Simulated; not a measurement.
Reactions of CH$_{7}$NSiTe, SMILES `C[SiH](N)[TeH]`.

Isolated molecules relaxed with PBE0-D4/def2-TZVP; ΔE leaves out vibrations. CCSD(T)/CBS is the MP2 limit (def2-TZVPP, def2-QZVPP) plus CCSD(T) − MP2 in def2-TZVPP, frozen cores. This one scheme is used for every species, atoms too. No spin–orbit coupling; open shells (•) take unrestricted orbitals. Spin–orbit coupling would lower the free atoms: a little for C, Si; strongly for Te. Elements past krypton have def2 core potentials. Bonds to Te are less sure, by a few kJ/mol each and by 10 to 20 or more in all where they break to atoms, as the def2 sets lack core-valence functions. Each species was taken in one conformer, which may not be the lowest.

Question: Order these by ΔE at CCSD(T)/CBS, lowest first. (Estimate.)
A. `C[SiH](N)[TeH]` + `C[SiH2]O` → `O[SiH2]C[TeH]` + `C[SiH2]N`
B. `C[SiH](N)[TeH]` → `C[Si]N` + H₂Te
C. `C[SiH](N)[TeH]` + `O[SiH3]` → `O[SiH2][TeH]` + `C[SiH2]N`
D. `C[SiH](N)[TeH]` + HCl → `C[SiH](N)Cl` + H₂Te
E. `C[SiH](N)[TeH]` → C• + 7 H• + N• + Si• + Te•
F. `C[SiH](N)[TeH]` + H₂O → `C[SiH](N)O` + H₂Te
G. `C[SiH](N)[TeH]` + H₂ → `C[SiH2][TeH]` + NH₃
H. `C[SiH](N)[TeH]` + `OBO` → `OB(O)[TeH]` + `C[SiH2]N`

Answer: D (-48.5 kJ/mol), F (-38.4 kJ/mol), C (+5.0 kJ/mol), G (+32.6 kJ/mol), H (+41.6 kJ/mol), A (+94.5 kJ/mol), B (+228.7 kJ/mol), E (+3655.4 kJ/mol).

Largest T1 diagnostic: 0.013, for `C[Si]N`.

Wall-clock times of runs on species here (2 to 11 atoms): PBE0-D4/def2-TZVPP single point (17 runs), 0.05 to 4.9 s each on 2 to 4 threads; PBE0-D4/def2-TZVP vibrational analysis (14 runs), 0.15 s to 2.5 min each on 2 threads, plus one NVIDIA H100 GPU for one of the runs. They ran on various AMD EPYC and Arm Neoverse processors (where recorded). Some hosts and some GPUs were shared with other jobs. The program was a development build.
